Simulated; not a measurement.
Results of a calculation; reference values are marked as such.
Ionisation ladder of berkelium, from Bk88+ to Bk96+. Each ion is in the ground configuration listed by NIST, and IE = E(next ion) - E(this ion), with E = 0 for the bare nucleus. Code: a radial shooting solver on a logarithmic mesh with Libxc functionals. Model: scalar-relativistic Kohn-Sham, PBEsol, spin-polarised, spherical densities, finite nucleus; open shells are filled with parallel spins first (spin-orbit coupling, left out, can overturn this in heavy ions); Fermi nuclear charge, rms radius 5.82 fm (estimated from 0.836 A^(1/3) + 0.57 fm).

species  configuration  IE, Delta-SCF (eV)  <r> HOMO (bohr)  IE, NIST (eV)    kind  error (eV)
Bk88+     [He] 2s2 2p5               30128           0.0489          28800  theory     +1328.1
Bk89+     [He] 2s2 2p4               30579           0.0487          29300  theory     +1278.5
Bk90+     [He] 2s2 2p3               31187           0.0484          29800  theory     +1386.9
Bk91+     [He] 2s2 2p2               31657           0.0482          35500  theory     -3842.6
Bk92+     [He] 2s2 2p1               32118           0.0479          36200  theory     -4081.7
Bk93+         [He] 2s2               37070           0.0511          37000  theory       +70.1
Bk94+         [He] 2s1               37563           0.0510          37458  theory      +105.2
Bk95+             [He]              147581           0.0125         146917  theory      +663.9
Bk96+              1s1              149677           0.0125         149398  theory      +279.4

Reference values: NIST Atomic Spectra Database (exp. = measured, semi-emp. = semi-empirical, theory = theoretical value adopted there). Errors are taken from the NIST values before rounding. The ionisation energy per charge of the ion left behind rises most, in proportion, at Bk95+ ([He]), from 395.40 to 1537.3 eV. Open shells are spherical and high-spin; term and fine-structure splittings are not resolved. Spin-orbit splitting is averaged out at the scalar-relativistic level.

Run times: 9 timed runs behind this took 0.03 to 0.1 s of wall time each (median 0.07 s), on one thread (processor not recorded).
